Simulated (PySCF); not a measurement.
## PaCl at PBE0

Computed with PBE0; Pa ANO-RCC-VDZP, Cl ANO-RCC-VDZP; spin-free X2C with a Gaussian nucleus (PySCF 2.14).

For PaCl, the state is quintet, about 1.9 electrons in the 5f shell (Mulliken), real f orbitals that mix terms, a second solution, started from another occupation. The bond length is 0.2547 nm, the harmonic wavenumber is 315 cm⁻¹ and the force constant is 1.78 mdyn/Å. The rotational constant Be is 0.08555 cm⁻¹. The anharmonicity ωexe is 0.852 cm⁻¹ and the vibration–rotation constant αe is 0.000316 cm⁻¹. The energy of the minimum from ground-state Pa (5f2 6d1 7s2) + Cl is -5.02 eV and the bond order (Mayer) is 1.12. The dipole moment (positive dipole means Pa(−)Cl(+)) is -4.29 D.

These are scalar-relativistic numbers at best; spin–orbit coupling would shift them, the dissociation energy most.
